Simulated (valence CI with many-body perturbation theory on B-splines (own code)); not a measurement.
# Level structure of Sg XXXIV

Calculated by valence CI with perturbative core correlation (CI+MBPT): five valence electrons over a frozen Dirac-Fock core [Xe] 4f14, a basis of 7 s, 7 p, 8 d, 6 f, 4 g, 1 h functions for each j, with the one-electron correlation potential Σ1 (screened to all orders), the two-electron term Σ2, the three-electron term Σ3, Breit, model QED; selected single and double excitations, second order for the rest, scaled by the run's own slope (own B-spline code, finite nucleus).

The last digits are not significant, and no measured levels were compared; by estimate large intervals hold to a few tenths of a per cent, small ones and those within an open d or f shell to about a per cent. Excitations out of the core, of the other parity, are not computed and may begin above about 114 eV (a cautious bound); beyond it only levels of the ground parity were kept, without lifetimes.

Levels 1 to 38 of 38, with energies above the lowest level, (5d3/2^4 5d5/2) J=5/2. "Leading %" is the weight of the configuration and term that name the level; weights of strongly mixed levels are sums over their largest components and can fall short. In the jj column 3d3/2^4 stands for four electrons in 3d with j = 3/2. Lifetimes count E1, E2, E3, M1 and M2 decay at the calculated energies, and are blank where another channel may lead or the interval is too uncertain; long ones can be off by a factor of two.

```tsv
No.	Configuration	Term	J	E (cm⁻¹)	Leading %	Lifetime	g	Second component	Leading jj
1	5d5	2D	5/2	0	26		1.257	23 % 5d5 4P	5d3/2^4 5d5/2 (98 %)
2	5d5	6S	5/2	190090	32	4.67 μs	1.337	22 % 5d5 2F	5d3/2^3 5d5/2^2 (97 %)
3	5d5	4G	7/2	217260	30	9.89 μs	1.175	24 % 5d5 2F	5d3/2^3 5d5/2^2 (99 %)
4	5d5	4D	3/2	220870	39	4.72 μs	1.138	26 % 5d5 4P	5d3/2^3 5d5/2^2 (99 %)
5	5d5	2H	11/2	224200	46		1.101	30 % 5d5 4G	5d3/2^3 5d5/2^2 (99 %)
6	5d5	2G	9/2	234300	35	3.26 ms	1.136	24 % 5d5 4G	5d3/2^3 5d5/2^2 (98 %)
7	5d5	2D	5/2	242140	37	203 μs	1.127	23 % 5d5 4D	5d3/2^3 5d5/2^2 (97 %)
8	5d5	4P	1/2	250830	36	812 μs	1.740	34 % 5d5 2S	5d3/2^3 5d5/2^2 (96 %)
9	5d5	2F	7/2	251860	40	260 μs	1.064	36 % 5d5 2G	5d3/2^3 5d5/2^2 (99 %)
10	5d5	2D	3/2	292740	64	55.2 μs	0.805	18 % 5d5 4F	5d3/2^3 5d5/2^2 (96 %)
11	5d5	6S	5/2	404830	38	2.35 μs	1.339	26 % 5d5 2D	5d3/2^2 5d5/2^3 (96 %)
12	5d5	4D	7/2	425970	52	4.09 μs	1.215	42 % 5d5 4G	5d3/2^2 5d5/2^3 (99 %)
13	5d5	4G	11/2	430560	51	6.10 μs	1.098	49 % 5d5 2I	5d3/2^2 5d5/2^3 (99 %)
14	5d5	4G	9/2	433410	64	6.10 μs	1.148	34 % 5d5 2G	5d3/2^2 5d5/2^3 (98 %)
15	5d5	4D	1/2	440900	78	3.27 μs	0.437	18 % 5d5 2S	5d3/2^2 5d5/2^3 (98 %)
16	5d5	2I	13/2	445410	100	30.1 μs	1.074		5d3/2^2 5d5/2^3 (100 %)
17	5d5	4P	3/2	446900	53	2.46 μs	1.166	35 % 5d5 4F	5d3/2^2 5d5/2^3 (98 %)
18	5d5	2F	5/2	448460	42	4.35 μs	1.020	32 % 5d5 4D	5d3/2^2 5d5/2^3 (98 %)
19	5d5	2H	9/2	463880	52	3.80 μs	1.110	48 % 5d5 4F	5d3/2^2 5d5/2^3 (99 %)
20	5d5	2G	7/2	467790	61	12.2 μs	0.989	36 % 5d5 2F	5d3/2^2 5d5/2^3 (99 %)
21	5d5	4F	5/2	470370	65	3.56 μs	1.057	26 % 5d5 2D	5d3/2^2 5d5/2^3 (99 %)
22	5d5	2D	3/2	471060	82	9.02 μs	0.869	16 % 5d5 4D	5d3/2^2 5d5/2^3 (96 %)
23	5d5	4P	1/2	484950	49	4.97 μs	1.750	43 % 5d5 2P	5d3/2^2 5d5/2^3 (93 %)
24	5d5	2G	7/2	487900	48	7.11 μs	1.035	32 % 5d5 2F	5d3/2^2 5d5/2^3 (98 %)
25	5d5	2G	9/2	507120	80	13.0 μs	1.106	10 % 5d5 2H	5d3/2^2 5d5/2^3 (98 %)
26	5d5	2P	3/2	537030	74	12.1 μs	1.186	23 % 5d5 2D	5d3/2^2 5d5/2^3 (98 %)
27	5d5	2D	5/2	548450	81	7.47 μs	1.184	9 % 5d5 2F	5d3/2^2 5d5/2^3 (97 %)
28	5d5	4P	5/2	646400	34	1.57 μs	1.258	26 % 5d5 2F	5d3/2 5d5/2^4 (98 %)
29	5d5	2F	7/2	668520	28	2.28 μs	1.188	26 % 5d5 4F	5d3/2 5d5/2^4 (99 %)
30	5d5	4D	3/2	673610	32	1.84 μs	1.022	28 % 5d5 2D	5d3/2 5d5/2^4 (99 %)
31	5d5	2H	11/2	675740	54	2.92 μs	1.078	26 % 5d5 2I	5d3/2 5d5/2^4 (99 %)
32	5d5	2G	9/2	688340	49	3.19 μs	1.121	20 % 5d5 4F	5d3/2 5d5/2^4 (98 %)
33	5d5	2D	5/2	698090	56	2.90 μs	1.114	23 % 5d5 2F	5d3/2 5d5/2^4 (97 %)
34	5d5	2G	7/2	705080	49	3.16 μs	1.025	37 % 5d5 2F	5d3/2 5d5/2^4 (98 %)
35	5d5	2P	1/2	717270	42	3.12 μs	1.397	38 % 5d5 2S	5d3/2 5d5/2^4 (96 %)
36	5d5	2D	3/2	756420	73	2.50 μs	0.856	15 % 5d5 2P	5d3/2 5d5/2^4 (97 %)
37	5d5	2D	5/2	906960	36	1.37 μs	1.165	24 % 5d5 2F	5d5/2^5 (98 %)
38	5d4 6s	4P	1/2	1774100	43		2.132	17 % 5d4 6s 2P	5d3/2^4 6s (98 %)
```

The ionisation energy to 5d4 3P_0 of the next ion comes out as 1074.9 eV (NIST: 1073 ± 5 eV (theoretical)). All 38 levels together are meant to be complete up to 920530 cm⁻¹.

Time and hardware: the calculation behind this took 12 min of wall time on one thread of Intel Xeon at 2.3 GHz. The host was shared, so the time is rough.
